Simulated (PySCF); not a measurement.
C4H10B, SMILES CC[B]CC, multiplicity 2.

Coordinates come from a r2SCAN-D4/def2-SVP optimisation. The isomer is the one that the SMILES or the coordinates give; other isomers of the formula were not compared. The values are those of a single conformer.

Two levels are set side by side: PBE/def2-TZVP (PySCF) and M06-2X/def2-TZVP (PySCF). Same geometry, gas phase. Differences are taken from unrounded values.

| quantity | PBE |
|---|---|
| α-spin orbital gap (eV) | 1.89 |
| β-spin orbital gap (eV) | 5.42 |
| dipole moment (D) | 1.16 |
| mean polarisability (bohr³) | 71.3 |

### Question
These are the PBE values. What does M06-2X give? (The exact figures need the calculation; the answer reports its results.)

### Answer

```json
[
 {"quantity": "α-spin orbital gap (eV)", "M06-2X": "5.84", "PBE minus M06-2X": "-3.95"},
 {"quantity": "β-spin orbital gap (eV)", "M06-2X": "7.91", "PBE minus M06-2X": "-2.49"},
 {"quantity": "dipole moment (D)", "M06-2X": "1.04", "PBE minus M06-2X": "0.12"},
 {"quantity": "mean polarisability (bohr³)", "M06-2X": "67.4", "PBE minus M06-2X": "3.9"}
]
```

Loosely held outer electrons make PBE densities more polarisable. Differences between two approximate levels are no errors against the true value.

Rough cost on one machine, each run with all the roots and properties that it gave: M06-2X against PBE about 3 times.
